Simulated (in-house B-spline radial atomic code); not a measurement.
**Ionising neutral lawrencium with different functionals**

Computed with an all-electron radial atomic-structure program (B-spline basis): scalar-relativistic (spin-free X2C) Hamiltonian, Fermi nucleus of rms radius 5.94651 fm, spin-polarised at highest spin, spherical fractional occupations for the functionals, and exact exchange of hybrids averaged over the configuration. The ionisation energy is the difference of two self-consistent energies, [Rn] 5f14 7s2 7p1 → [Rn] 5f14 7s2, without Breit or QED terms; ε is the level of the shell that loses the electron (its least bound occupied spin orbital). There is no spin-orbit coupling in this Hamiltonian.

```json
{"method": "PBE0", "rung": "global hybrid", "ΔSCF (eV)": "?", "-ε(7p) (eV)": "?"}
{"method": "B3LYP", "rung": "global hybrid", "ΔSCF (eV)": "4.04", "-ε(7p) (eV)": "2.46"}
{"method": "TPSSh", "rung": "global hybrid", "ΔSCF (eV)": "3.99", "-ε(7p) (eV)": "2.33"}
{"method": "BHandHLYP", "rung": "global hybrid", "ΔSCF (eV)": "3.93", "-ε(7p) (eV)": "2.96"}
{"method": "r2SCAN0", "rung": "global hybrid", "ΔSCF (eV)": "4.11", "-ε(7p) (eV)": "2.77"}
{"method": "B97-1", "rung": "global hybrid", "ΔSCF (eV)": "3.91", "-ε(7p) (eV)": "2.41"}
{"method": "HSE06", "rung": "range-separated hybrid", "ΔSCF (eV)": "?", "-ε(7p) (eV)": "?"}
{"method": "wB97X", "rung": "range-separated hybrid", "ΔSCF (eV)": "3.94", "-ε(7p) (eV)": "3.89"}
{"method": "CAM-B3LYP", "rung": "range-separated hybrid", "ΔSCF (eV)": "4.01", "-ε(7p) (eV)": "3.32"}
{"method": "LC-wPBE", "rung": "range-separated hybrid", "ΔSCF (eV)": "4.09", "-ε(7p) (eV)": "4.27"}
```

What does HSE06 give?

ΔSCF 4.09 eV, and -ε(7p) = 2.33 eV.

What does PBE0 give?

ΔSCF 4.08 eV, and -ε(7p) = 2.69 eV.

Among the functionals, which spreads more, the ΔSCF values or the orbital energies?

The orbital energies: ΔSCF values span about 0.20 eV and the orbital energies 1.94 eV; here energy differences depend much less on the functional than eigenvalues do.

How do they compare with the NIST value?

NIST lists 4.96 eV ± 0.05 (measured, ground level to ground level). Errors run from -1.05 to -0.85 eV. The correlated functionals all miss on the same side by more than they spread, so the cause is common to them (spin-orbit coupling, Breit-QED terms, multiplet and fine-structure energies, or a listed next ion that isn't the cheapest removal here) and closeness doesn't rank the functionals.

Cost: 10 timed runs behind this needed 0.45 to 3.8 s of wall time each (median 0.64 s), on one thread (processor not recorded).
